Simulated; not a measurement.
Computed order of ionisation of plutonium. At each step one electron was removed from each of the four highest sub-shells of the ion before, moves of one valence electron (up to charge 6) and mostly the configuration listed by NIST too were tried, and the lowest configuration was kept. Code: a radial shooting solver on a logarithmic mesh with Libxc functionals. Model: scalar-relativistic Kohn-Sham, LDA (Slater exchange, Perdew-Wang correlation), spin-polarised, spherical densities, finite nucleus; Fermi nuclear charge, rms radius of each element as measured or else 0.836 A^(1/3) + 0.57 fm. Open shells are filled with parallel spins first.

species,lowest configuration found,NIST configuration,margin to the next tried (eV),IE (eV),NIST IE (eV),kind
Pu,[Rn] 5f6 7s2,same,1.668,6.072,6.026,exp.
Pu+,[Rn] 5f6 7s1,same,2.261,12.291,11.5,semi-emp.
Pu2+,[Rn] 5f6,same,2.970,22.964,21.1,semi-emp.
Pu3+,[Rn] 5f5,same,7.357,36.941,35.0,semi-emp.
Pu4+,[Rn] 5f4,same,11.350,52.271,49,theory
Pu5+,[Rn] 5f3,same,14.033,68.739,80,theory
Pu6+,[Rn] 5f2,[Hg] 5f3 6p5 lies 12.116 eV higher,12.116,86.206,95,theory
Pu7+,[Rn] 5f1,differs (not computed),9.936,104.57,109,theory
Pu8+,[Rn],differs (not computed),7.527,128.67,124,theory
Pu9+,[Hg] 6p5,differs (not computed),35.070,143.27,139,theory
Pu10+,[Hg] 6p4,differs (not computed),36.015,157.96,159,theory
Pu11+,[Hg] 6p3,differs (not computed),37.032,176.33,179,theory
Pu12+,[Hg] 6p2,same,34.395,191.89,200,theory
Pu13+,[Hg] 6p1,same,36.227,207.49,219,theory

Reference values: NIST Atomic Spectra Database (exp. = measured, semi-emp. = semi-empirical, theory = theoretical value adopted there). Open shells are spherical and high-spin; term and fine-structure splittings are not resolved. Spin-orbit splitting is averaged out at the scalar-relativistic level.

Beside tabulated values, note that scalar-relativistic runs lack spin-orbit coupling.

Time and hardware: 15 timed runs behind this took 0.23 to 2.8 s of wall time each (median 0.25 s), on one thread (processor not recorded).
